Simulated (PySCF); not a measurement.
Predicted microwave data (PBE0/pcSseg-1 in PySCF (dipole) on a GFN2-xTB geometry, gas phase) for one isomer of C6H9NO2Si:

| Quantity | Value |
| --- | --- |
| Rotational constants | A = 1790, B = 495.1, C = 420.7 MHz |
| Dipole components | \|μa\| = 1.95 D, \|μb\| = 2.39 D, \|μc\| = 1.17 D |
| Inertial defect | -101.87 u·Å² |
| κ | -0.89 |

Problem. Which structure is it? (One computed conformer of each.)
A. `[CH3:1]/[CH:2]=[C:3](\[C:4]#[N:5])[O:6][SiH2:7][C:8]([CH3:9])=[O:10]` with C2–C3–O6–Si7 -7°, C3–O6–Si7–C8 -179°, O6–Si7–C8–C9 -5°
B. `[N:1]#[C:2][CH2:3][C@H:4]1[CH2:5][SiH2:6][CH2:7][C:8](=[O:9])[O:10]1` with C2–C3–C4–C5 64°, C3–C4–C5–Si6 176°, C4–C5–Si6–C7 -8°, C5–Si6–C7–C8 -44°, Si6–C7–C8–O9 -123°
C. `[CH3:1][O:2][CH2:3]/[CH:4]=[CH:5]/[Si@@H:6]([C:7]#[N:8])[CH:9]=[O:10]` with C1–O2–C3–C4 68°, O2–C3–C4–C5 -140°, C4–C5–Si6–C7 -1°, C5–Si6–C9–O10 105°
D. `[H]/[N:4]=[C:3](\[C:2]#[CH:1])[C:5](=[CH2:6])[O:7][SiH2:8][O:9][CH3:10]` with C2–C3–C5–C6 -1°, C3–C5–O7–Si8 0°, C5–O7–Si8–O9 180°, O7–Si8–O9–C10 180°
E. `[H]/[N:6]=[CH:5]\[C:4](=[CH:3]\[C:2]#[CH:1])[O:7][SiH2:8][O:9][CH3:10]` with C3–C4–C5–N6 180°, C3–C4–O7–Si8 5°, C4–O7–Si8–O9 177°, O7–Si8–O9–C10 180°
F. `[CH2:1]=[C:2]([C:3]#[N:4])[CH2:5][SiH2:6][C:7](=[O:8])[O:9][CH3:10]` with C1–C2–C5–Si6 106°, C2–C5–Si6–C7 -174°, C5–Si6–C7–O8 14°, Si6–C7–O9–C10 -179°

Solution. C. It is COC/C=C/[Si@@H](C#N)C=O, an asymmetric top, point group C1. The candidates at the same level (rigid rotor, commonest isotopes):

```
                     SMILES  A (MHz)  B (MHz)  C (MHz)  μa (D)  μb (D)  μc (D)  Δ (u·Å²)  point group                        rotor
[H]/N=C(\C#C)C(=C)O[SiH2]OC     3479    569.9    494.1    3.18    1.71    0.01     -9.33            –  near-prolate asymmetric top
  N#CC[C@H]1C[SiH2]CC(=O)O1     1986    745.0    581.7    0.73    1.90    0.41    -63.94           C1               asymmetric top
     C=C(C#N)C[SiH2]C(=O)OC     2861    466.3    431.1    2.43    2.04    1.51    -88.29           C1  near-prolate asymmetric top
 [H]/N=C\C(=C\C#C)O[SiH2]OC     1315    863.3    526.2    1.82    3.37    0.10     -9.22            –               asymmetric top
   C/C=C(\C#N)O[SiH2]C(C)=O     2259    569.1    460.8    1.42    2.77    0.46    -14.87           C1               asymmetric top
    COC/C=C/[Si@@H](C#N)C=O     1790    495.1    420.7    1.95    2.39    1.17   -101.87           C1               asymmetric top
```

`[H]/N=C\C(=C\C#C)O[SiH2]OC` has B 74 % too high; `C/C=C(\C#N)O[SiH2]C(C)=O` has A 26 % too high; `N#CC[C@H]1C[SiH2]CC(=O)O1` has B 50 % too high; `[H]/N=C(\C#C)C(=C)O[SiH2]OC` has A 94 % too high; `C=C(C#N)C[SiH2]C(=O)OC` has A 60 % too high. No structure here is proved a minimum.

Cost: 6 timed runs behind this (PBE0/pcSseg-1 NMR shielding; inputs of 19 atoms) took 36 s to 2.3 min of wall time each (median 58 s), on one thread of various Arm Neoverse and Intel Xeon processors. The hosts were shared with other jobs.
